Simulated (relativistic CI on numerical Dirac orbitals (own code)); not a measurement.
Method of calculation: Dirac-Coulomb-Breit CI, orbitals from a KLI potential per configuration, model QED (radiative potential, 1s self-energy scaled to tabulated hydrogen-like ionisation energies), unscaled Slater integrals (own radial code, finite nucleus).

CI space (outside the closed core [Ne]): 3s2.3p6, 3s2.3p5.3d, 3s.3p6.3d, 3s2.3p5.4s, 3s2.3p5.4p, 3s2.3p5.4d, 3s2.3p5.4f, 3s.3p6.4s, 3p6.3d.4p, 3s.3p6.4p, 3s.3p6.4d, 3s.3p6.4f, 3s2.3p5.5s, 3s2.3p5.5p, 3s2.3p5.5d, 3s2.3p5.5f, 3s2.3p5.5g, 3s.3p6.5s, 3s2.3p5.6s, 3s.3p6.5p, 3s2.3p5.6p, 3s2.3p5.6d, 3p6.3d2, 3p5.3d3, 3p5.3d2.4s, 3p5.3d2.4p, 3p5.3d2.4d, 3p5.3d2.4f, 3p6.3d.4s, 3p5.3d.4s2, 3p5.3d.4s.4p, 3p5.3d.4s.4d, 3p5.3d.4s.4f. Double excitations out of closed p, d and f shells are left out; levels of such configurations are missing from the list, as are those of other unlisted configurations, and high levels can miss mixing partners. These lack a partner that the ground configuration has and come out too high: 3s2.3p5.5s, 3s2.3p5.5p, 3s2.3p5.5d, 3s2.3p5.5f, 3s2.3p5.5g.

At this charge energies of transitions that change n are usually good to better than 1 %, and those within a shell (Δn = 0) to a few per cent.

Outline of the computed level scheme of Cm LXXIX. Lowest level of each configuration: 3s2.3p6 1S_0 at 0.00 eV; 3s2.3p5.3d 3P°_0 at 334.73 eV; 3s.3p6.3d 3D_1 at 1946.79 eV; 3p6.3d2 3F_2 at 3916.59 eV; 3p5.3d3 3D°_2 at 4257.16 eV; 3s2.3p5.4s 3P°_2 at 4284.13 eV; 3s2.3p5.4p 3P_1 at 4412.86 eV.

Some strong electric-dipole decays among the lowest 45 levels: 3s2.3p5.4s 1P°_1 → 3s2.3p6 1S_0 (1.2e+14 s⁻¹); 3s2.3p5.4p 3D_2 → 3s2.3p5.3d 3F°_3 (4.6e+13 s⁻¹); 3s.3p6.3d 3D_2 → 3s2.3p5.3d 3F°_3 (3.6e+13 s⁻¹); 3s.3p6.3d 3D_3 → 3s2.3p5.3d 3F°_4 (3.3e+13 s⁻¹); 3s2.3p5.3d 3D°_1 → 3s2.3p6 1S_0 (3.2e+13 s⁻¹); 3s2.3p5.4p 3P_1 → 3s2.3p5.3d 3P°_1 (2.8e+13 s⁻¹); 3s2.3p5.4p 3P_1 → 3s2.3p5.3d 3D°_2 (2.7e+13 s⁻¹); 3s.3p6.3d 3D_1 → 3s2.3p5.3d 3D°_2 (2.1e+13 s⁻¹).

LS names give the leading component of a level, which can be under half, so a name can repeat, a term be missing and a line seem to break the LS rules.

Cost: the calculation behind this took 3.9 s on one thread of Arm Neoverse V2. The host was shared, so the time is rough.
